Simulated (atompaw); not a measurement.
## zinc: variants of one PAW (atompaw) potential

Base potential:

- Element: zinc
- Generator: atompaw 4.2.0.5
- Type: PAW
- Functional: PBE
- Relativity: scalar-relativistic
- Frozen core: [Ar]
- Valence charge: 12
- Reference configuration: 3d9 4s0 4p0 (charge +3)
- Partial waves: 4s (bound, empty): rc 1.80 bohr; 4s channel at -1.9 Ry: rc 1.90 bohr; 4p (bound, empty): rc 1.90 bohr; 4p channel at 0.1 Ry: rc 1.90 bohr; 3d (bound): rc 1.30 bohr; 3d channel at 0.4 Ry: rc 1.30 bohr
- Local potential: bessel scheme, radius 1.80 bohr
- Core correction: smooth core density matched at 1.45 bohr
- Augmentation charge: sinc compensation charge, radius 1.45 bohr; PAW radius 1.90 bohr; waves and projectors: custom polynom gramschmidtortho

All-electron outer shells of the reference configuration (PBE, scalar-relativistic, ld1.x):

| shell | level (eV) | outermost node (bohr) | outermost maximum (bohr) |
| --- | --- | --- | --- |
| 3p | -125.06 | 0.25 | 0.59 |
| 3d | -50.72 | – | 0.56 |
| 4s | -35.56 | 0.83 | 1.77 |
| 4p | -26.64 | 0.89 | 2.04 |

Cutoffs, loose and tight: the cutoffs (Ry, on a coarse ladder) from which the occupation-weighted sum of valence levels, in a spherical-Bessel basis at the reference potential, stays within 10 and 1 mRy of its value at 400 Ry. They see the waves, projectors and local potential, not the compensation charge or the core. A dash means not determined.

A true bound ghost makes a file unfit for plane-wave use even where its test errors are small: the radial tests pick states by their node count and pass the ghost by.

```csv
change,outcome,"cutoff, loose","cutoff, tight",bound ghosts
base,generated,90 Ry,160 Ry,p
wave 4s channel at -1.9 Ry: rc 1.90 bohr becomes 4s channel at -1.9 Ry: rc 0.98 bohr,failed: atompaw: The overlap operator has at least one negative eigenvalue!,–,–,–
wave 4s channel at -1.9 Ry: rc 1.90 bohr becomes 4s channel at -1.9 Ry: rc 1.12 bohr,generated,90 Ry,160 Ry,"p, s"
wave 4s channel at -1.9 Ry: rc 1.90 bohr becomes 4s channel at -1.9 Ry: rc 1.16 bohr,generated,90 Ry,160 Ry,"p, s"
wave 4s channel at -1.9 Ry: rc 1.90 bohr becomes 4s channel at -1.9 Ry: rc 1.30 bohr,failed: atompaw: The overlap operator has at least one negative eigenvalue!,–,–,–
wave 4s channel at -1.9 Ry: rc 1.90 bohr becomes 4s channel at -1.9 Ry: rc 1.36 bohr,failed: atompaw: The overlap operator has at least one negative eigenvalue!,–,–,–
wave 4s channel at -1.9 Ry: rc 1.90 bohr becomes 4s channel at -1.9 Ry: rc 1.50 bohr,failed: atompaw: The overlap operator has at least one negative eigenvalue!,–,–,–
wave 4s channel at -1.9 Ry: rc 1.90 bohr becomes 4s channel at -1.9 Ry: rc 1.58 bohr,failed: atompaw: The overlap operator has at least one negative eigenvalue!,–,–,–
wave 4s channel at -1.9 Ry: rc 1.90 bohr becomes 4s channel at -1.9 Ry: rc 1.66 bohr,failed: atompaw: The overlap operator has at least one negative eigenvalue!,–,–,–
wave 4s channel at -1.9 Ry: rc 1.90 bohr becomes 4s channel at -1.9 Ry: rc 1.76 bohr,generated,90 Ry,160 Ry,p
wave 4s channel at -1.9 Ry: rc 1.90 bohr becomes 4s channel at -1.9 Ry: rc 1.86 bohr,generated,90 Ry,160 Ry,p
```

Time and hardware: 11 timed runs behind this (6 unconverged or failed) lasted 1.1 to 1.6 s of wall time each (median 1.1 s), on one thread (processor not recorded).
